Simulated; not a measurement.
C₆H₁₇InS⁺, that is In(H2S)Et3 with one electron fewer. The state is a doublet with charge 1. Geometry r2SCAN-D4/def2-SVP; atoms count from 1.

```xyz
25

In    0.784   -0.175   -0.107
S     0.780    2.555    0.722
H     2.011    2.628    1.280
H     1.177    3.148   -0.429
C     0.527    0.121   -2.239
C    -0.004   -1.100   -2.980
H     1.524    0.421   -2.606
H    -0.138    0.995   -2.344
H    -0.110   -0.876   -4.055
H     0.670   -1.966   -2.899
H    -0.998   -1.414   -2.621
C    -1.693   -0.309    0.506
C    -2.510    0.557   -0.377
H    -1.480    0.025    1.531
H    -1.737   -1.399    0.371
H    -3.571    0.489   -0.056
H    -2.242    1.622   -0.305
H    -2.490    0.238   -1.431
C     1.665   -0.970    1.705
C     0.988   -0.550    3.003
H     2.716   -0.633    1.660
H     1.679   -2.066    1.585
H     1.562   -0.922    3.869
H     0.917    0.545    3.119
H    -0.028   -0.964    3.099
```

In the def2 sets In takes a core potential; there is no spin–orbit coupling.

(1) Estimate the Mulliken populations from the PBE0/def2-TZVP orbitals of the program.

(2) Where does the spin sit?

(3) And the Mayer bond orders between heavy atoms (over 0.3)?

Results:

(1) 
```json
{"atom": "In1", "charge (e)": "0.53", "spin (α − β)": "0.12"}
{"atom": "S2", "charge (e)": "-0.23", "spin (α − β)": "0.00"}
{"atom": "H3", "charge (e)": "0.23", "spin (α − β)": "0.00"}
{"atom": "H4", "charge (e)": "0.23", "spin (α − β)": "0.00"}
{"atom": "C5", "charge (e)": "-0.37", "spin (α − β)": "0.05"}
{"atom": "C6", "charge (e)": "-0.39", "spin (α − β)": "0.00"}
{"atom": "H7", "charge (e)": "0.17", "spin (α − β)": "0.00"}
{"atom": "H8", "charge (e)": "0.15", "spin (α − β)": "0.00"}
{"atom": "H9", "charge (e)": "0.17", "spin (α − β)": "0.00"}
{"atom": "H10", "charge (e)": "0.15", "spin (α − β)": "0.00"}
{"atom": "H11", "charge (e)": "0.13", "spin (α − β)": "0.00"}
{"atom": "C12", "charge (e)": "-0.28", "spin (α − β)": "0.77"}
{"atom": "C13", "charge (e)": "-0.38", "spin (α − β)": "-0.04"}
{"atom": "H14", "charge (e)": "0.18", "spin (α − β)": "-0.01"}
{"atom": "H15", "charge (e)": "0.19", "spin (α − β)": "-0.02"}
{"atom": "H16", "charge (e)": "0.20", "spin (α − β)": "0.07"}
{"atom": "H17", "charge (e)": "0.15", "spin (α − β)": "0.01"}
{"atom": "H18", "charge (e)": "0.16", "spin (α − β)": "0.01"}
{"atom": "C19", "charge (e)": "-0.35", "spin (α − β)": "0.04"}
{"atom": "C20", "charge (e)": "-0.40", "spin (α − β)": "0.00"}
{"atom": "H21", "charge (e)": "0.16", "spin (α − β)": "0.00"}
{"atom": "H22", "charge (e)": "0.17", "spin (α − β)": "0.00"}
{"atom": "H23", "charge (e)": "0.17", "spin (α − β)": "0.00"}
{"atom": "H24", "charge (e)": "0.12", "spin (α − β)": "0.00"}
{"atom": "H25", "charge (e)": "0.14", "spin (α − β)": "0.00"}
```
Mulliken values depend strongly on the basis.

(2) Summed by element: In 0.12, S 0.00, H 0.07, C 0.81, of 1 unpaired in all. Largest on single atoms: C12 0.77, In1 0.12, H16 0.07.

(3) In1–S2 0.39 (2.85 Å); In1–C5 0.96 (2.17 Å); In1–C12 0.37 (2.56 Å); In1–C19 0.96 (2.17 Å); C5–C6 1.01 (1.52 Å); C12–C13 1.07 (1.48 Å); C19–C20 0.99 (1.52 Å).
